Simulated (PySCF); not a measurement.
**Trend along the halogens: MBe cations**

r²SCAN with double-zeta basis sets in PySCF, for the lowest determinant that a PBE0 search found; no spin–orbit coupling. De refers to high-spin ground-configuration atoms (the charge goes to the atom of lower measured ionisation energy or higher electron affinity, which is not always the lowest computed limit). A positive dipole points towards Be; it is taken about the centre of mass and depends on that origin.

```csv
M,basis,charged atom,state (unpaired electrons),Re (Å),ωe (cm⁻¹),De (eV),μ (D)
F,cc-pVDZ,Be+,singlet (closed shell),1.369,1361,5.68,7.95
Cl,def2-SVP,Be+,singlet (closed shell),1.763,949,4.26,8.43
Br,x2c-SVPall,Be+,singlet (closed shell),1.892,827,3.88,8.79
I,x2c-SVPall,Be+,singlet (closed shell),2.102,726,3.40,8.59
At,def2-SVPD,At+,singlet (closed shell),2.189,675,n/a,8.22
```

The shortest bond is that of BeF⁺ (1.369 Å), the longest that of BeAt⁺ (2.189 Å).

The rows differ in basis set, which adds steps of its own.

Down a group the atoms grow and get heavier, so bonds lengthen and wavenumbers fall; this series shows no clear exception.

Spin–orbit coupling is left out, which matters for elements this heavy, above all for dissociation energies. For an ion De counts to the pair picked by the measured ionisation energies or electron affinities, which need not be the lowest pair at this level.
